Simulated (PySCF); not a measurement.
Isomers of C7H5N, one GFN2-xTB conformer each. Single-point energies are computed at PBE0/pcSseg-1 (PySCF, gas phase, no added dispersion term), electronic only.

```json
{"SMILES": "C#Cc1cccnc1", "GFN2-xTB relative energy (kcal/mol)": "0.4"}
{"SMILES": "C#CC(=C)/C=C\\C#N", "GFN2-xTB relative energy (kcal/mol)": "49.7"}
{"SMILES": "[C-]#[N+]c1ccccc1", "GFN2-xTB relative energy (kcal/mol)": "0.0"}
{"SMILES": "C#C/C=C(/C#N)C=C", "GFN2-xTB relative energy (kcal/mol)": "48.1"}
{"SMILES": "C#C/C=C\\C=C/C#N", "GFN2-xTB relative energy (kcal/mol)": "45.8"}
{"SMILES": "N#C[C@]12C=C[C@H]1C=C2", "GFN2-xTB relative energy (kcal/mol)": "43.8"}
```

Conformers: `[CH:1]#[C:2][C:3](=[CH2:4])/[CH:5]=[CH:6]\[C:7]#[N:8]` with C2–C3–C5–C6 0°; `[CH:1]#[C:2]/[CH:3]=[C:4](/[C:5]#[N:6])[CH:7]=[CH2:8]` with C3–C4–C7–C8 180°; `[CH:1]#[C:2]/[CH:3]=[CH:4]\[CH:5]=[CH:6]/[C:7]#[N:8]` with C3–C4–C5–C6 180°.

Question: What does PBE0/pcSseg-1 give for the same structures?

Answer: 
| SMILES | PBE0/pcSseg-1 E (Eh) | PBE0/pcSseg-1 (kcal/mol) | GFN2-xTB (kcal/mol) | point group |
| --- | --- | --- | --- | --- |
| [C-]#[N+]c1ccccc1 | -324.03035 | 0.0 | 0.0 | C2v |
| C#Cc1cccnc1 | -324.00125 | 18.3 | 0.4 | Cs |
| C#C/C=C\C=C/C#N | -323.95119 | 49.7 | 45.8 | Cs |
| C#C/C=C(/C#N)C=C | -323.94632 | 52.7 | 48.1 | Cs |
| C#CC(=C)/C=C\C#N | -323.93994 | 56.7 | 49.7 | Cs |
| N#C[C@]12C=C[C@H]1C=C2 | -323.93585 | 59.3 | 43.8 | Cs |

Both levels put the same isomer lowest; measured from each level's own lowest isomer, the values differ by up to 17.9 kcal/mol (C#Cc1cccnc1: 0.4 against 18.3). As drawn, the highest has a four-membered ring and a quaternary carbon, which the lowest lacks.

Question: Which frontier levels, dipoles and rotational constants go with these structures?

Answer: 
```json
{"SMILES": "[C-]#[N+]c1ccccc1", "HOMO (eV, PBE0/pcSseg-1)": "-7.61", "LUMO (eV)": "-1.35", "dipole (D)": "3.90", "A, B, C (MHz)": "5731, 1668, 1292"}
{"SMILES": "C#Cc1cccnc1", "HOMO (eV, PBE0/pcSseg-1)": "-7.27", "LUMO (eV)": "-1.39", "dipole (D)": "2.02", "A, B, C (MHz)": "5935, 1578, 1247"}
{"SMILES": "C#C/C=C\\C=C/C#N", "HOMO (eV, PBE0/pcSseg-1)": "-7.17", "LUMO (eV)": "-2.63", "dipole (D)": "4.11", "A, B, C (MHz)": "8097, 905.1, 814.1"}
{"SMILES": "C#C/C=C(/C#N)C=C", "HOMO (eV, PBE0/pcSseg-1)": "-7.24", "LUMO (eV)": "-2.56", "dipole (D)": "3.92", "A, B, C (MHz)": "3699, 1403, 1017"}
{"SMILES": "C#CC(=C)/C=C\\C#N", "HOMO (eV, PBE0/pcSseg-1)": "-7.23", "LUMO (eV)": "-2.30", "dipole (D)": "4.05", "A, B, C (MHz)": "3408, 1841, 1195"}
{"SMILES": "N#C[C@]12C=C[C@H]1C=C2", "HOMO (eV, PBE0/pcSseg-1)": "-7.72", "LUMO (eV)": "-1.10", "dipole (D)": "4.46", "A, B, C (MHz)": "4010, 2098, 1688"}
```

Timing: 6 timed runs behind this (PBE0/pcSseg-1 NMR shielding; inputs of 13 atoms) took 14 to 32 s of wall time each (median 18 s), on one thread of various Arm Neoverse processors (where recorded). Some hosts were shared with other jobs, which can slow a run.
